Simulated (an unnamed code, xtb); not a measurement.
One start relaxed at several levels (xtb for GFN2-xTB, else the unnamed code in def2-TZVP; the unnamed code runs restricted): Ge(Me)4 (intended: SMILES [CH3][Ge]([CH3])([CH3])[CH3]), every atom displaced at random, sigma 0.10 A.

```xyz
17

C      0.4360    -1.3408    -1.3118
Ge     0.0600     0.2130     0.0875
C     -1.9607    -0.0927     0.1265
C      0.7650    -0.2351     1.7529
C      0.5333     1.7781    -0.8705
H      0.2651    -2.4520    -1.0092
H      1.4378    -1.3870    -1.4710
H     -0.1029    -1.2108    -2.1470
H     -2.2686     1.0813     0.7715
H     -2.2023    -0.9389     0.9964
H     -2.3877    -0.1908    -0.8023
H      0.7440    -1.3918     2.1996
H      2.2158    -0.3198     1.8021
H      0.6001     0.3450     2.5033
H      1.4337     1.8257    -0.9507
H     -0.0047     1.8835    -1.6349
H      0.4361     2.4329    -0.0423
```
Charge 0, spin multiplicity 1.

Bonds are judged by distance (1.2 times the sum of covalent radii, 1.32 for bridging hydrogen, 1.5 where pieces are held stiffly; atoms across a flat four-ring of two O, N, S or halogen bridges, and doubly bridged s-block atoms, are not joined).

| level | first stationary point | lowering from it (kcal/mol) | final structure | point group | C–Ge bonds (Å) | C–H bonds (Å) | lowest mode (cm⁻¹) | rough cost (core-s, shared machine) |
|---|---|---|---|---|---|---|---|---|
| GFN2-xTB | minimum | 0.0 | same bonds | Td | 1.987 | 1.086 | 91 | - |
| PBE | minimum | 0.0 | same bonds | Td | 1.976 | 1.099 | 112 | 1000 |
| PBE0 | minimum | 0.0 | same bonds | Td | ___ | ___ | ___ | 2000 |

**Question.** Estimate the withheld PBE0 entries.

**Answer.** 
- PBE0, C–Ge bonds (Å): 1.961
- PBE0, C–H bonds (Å): 1.092
- PBE0, lowest mode (cm⁻¹): 117

GFN2-xTB: Another start of this set ends 9.28 kcal/mol lower at this level (C[C](C)(C)[GeH3]; C3v).
